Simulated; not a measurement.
All-electron atom: Pu II in [Rn] 5f6 7p1 (not the ground configuration). Method: scalar-relativistic Kohn-Sham, BLYP, spin-unpolarised, spherical densities, finite nucleus; Fermi nuclear charge, rms radius 5.8948 fm; computed with a radial shooting solver on a logarithmic mesh with Libxc functionals.

X-ray form factor f0, the Fourier transform of the density (f0(0) = 93):

sin(theta)/lambda (1/angstrom)  f0 (electrons)
0.05                                    91.542
0.1                                     88.144
0.15                                    83.943
0.2                                     79.359
0.25                                    74.727
0.3                                     70.338
0.4                                     62.731
0.5                                     56.528
0.6                                     51.299
0.8                                     42.832
1                                       36.379
1.25                                    30.163
1.5                                     25.190
2                                       18.207

Cost: the run behind this took 0.25 s (wall time) on one thread (processor not recorded).
